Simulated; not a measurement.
Gas-phase electronic energies from the program, PBE0-D4/def2-TZVP geometries. CCSD(T)/CBS adds triple-zeta CCSD(T) − MP2 to the extrapolated MP2 energy (def2 sets, frozen cores). Functionals use def2-TZVPP. Elements past krypton have def2 core potentials. For Ga, Sn outer-core shells are correlated without core-valence functions, which leaves a few kJ/mol of doubt a bond. Scalar relativity is left out up to krypton. One conformer a species, not always the lowest.

Reaction (formal exchange of groups at a C–S bond): `C[S][GaH][Cl]` + `[CH3][Sn][F]` → `C[CH2][Sn][F]` + `[SH][GaH][Cl]`

| species | r2SCANh energy (Eh) |
| --- | --- |
| `C[S][GaH][Cl]` | -2823.78186 |
| `[CH3][Sn][F]` | -354.14399 |
| `C[CH2][Sn][F]` | -393.44020 |
| `[SH][GaH][Cl]` | -2784.48504 |

(1) Work out ΔE.

Largest T1 diagnostic among the species: 0.015.

Answers

(1) ΔE = (-393.44020) + (-2784.48504) − (-2823.78186) − (-354.14399) = 0.00061 Eh = +1.6 kJ/mol. CCSD(T)/CBS gives +0.3 kJ/mol.

Leaving LDA and LC-ωPBE aside and taking each functional with its dispersion term where it has one, the values, not all of them listed here, spread over 5.2 kJ/mol, from PBE-QIDH to BLYP-D4. From BLYP to BHLYP (50 % exact exchange), in def2-TZVPP and without D4, ΔE moves by −4.0 kJ/mol.

Wall-clock times of runs on species here (5 to 9 atoms): BLYP-D4/def2-TZVPP single point (4 runs), 1.1 to 2.1 s each; PBE0-D4/def2-TZVP vibrational analysis (4 runs), 45 s to 2.1 min each. They ran on 2 to 4 threads of Arm Neoverse V1 (where recorded). Some hosts were shared, and the program was a development build.
